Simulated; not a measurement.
Problem. Cf+, 97 electrons, occupied as [Rn] 5f10 7s1 (the NIST ground configuration). Method: scalar-relativistic Kohn-Sham, BP86, spin-polarised, spherical densities, point nucleus; open shells are filled with parallel spins first (spin-orbit coupling, left out, can overturn this in heavy ions); computed with a radial shooting solver on a logarithmic mesh with Libxc functionals. Some entries of the table are withheld. Estimate them.

| orbital | occ. | eigenvalue (eV) | <r> (bohr) |
|---|---|---|---|
| 1s up | 1 | -135856.1 | 0.01236 |
| 1s down | 1 | -135856.1 | 0.01236 |
| 2s up | 1 | -26039.90 | 0.05189 |
| 2s down | 1 | -26039.88 | 0.05189 |
| 2p up | 3 | -21074.78 | 0.04935 |
| 2p down | 3 | -21074.76 | 0.04935 |
| 3s up | 1 | -6709.697 | 0.1341 |
| 3s down | 1 | -6709.196 | 0.1341 |
| 3p up | 3 | -5353.266 | 0.1400 |
| 3p down | 3 | -5352.735 | 0.1400 |
| 3d up | 5 | -4299.001 | 0.1278 |
| 3d down | 5 | -4298.581 | 0.1278 |
| 4s up | 1 | -1775.490 | 0.2886 |
| 4s down | 1 | -1775.166 | 0.2886 |
| 4p up | 3 | -1334.153 | 0.3140 |
| 4p down | 3 | -1333.884 | 0.3140 |
| 4d up | 5 | -932.8156 | 0.3247 |
| 4d down | 5 | -932.5159 | 0.3247 |
| 4f up | 7 | -521.9237 | 0.3157 |
| 4f down | 7 | -521.4456 | 0.3156 |
| 5s up | 1 | -409.8352 | 0.5890 |
| 5s down | 1 | -408.3240 | 0.5882 |
| 5p up | 3 | -269.7110 | 0.6675 |
| 5p down | 3 | -267.7630 | 0.6665 |
| 5d up | 5 | -134.0827 | 0.7738 |
| 5d down | 5 | -131.7928 | 0.7727 |
| 6s up | 1 | -63.9545 | 1.298 |
| 6s down | 1 | -61.8804 | 1.305 |
| 6p up | 3 | (1) | 1.651 |
| 6p down | 3 | (2) | 1.663 |
| 5f up | 7 | -11.7183 | 1.184 |
| 7s up | 1 | -9.9470 | 3.513 |
| 5f down | 3 | -9.4944 | 1.208 |
| 7s down | 0 | -8.9026 | 3.606 |

Solution. 
(1) 6p up eigenvalue (eV): -31.5638
(2) 6p down eigenvalue (eV): -29.9929

The calculation behind this took 0.42 s (wall time) on one thread (processor not recorded).
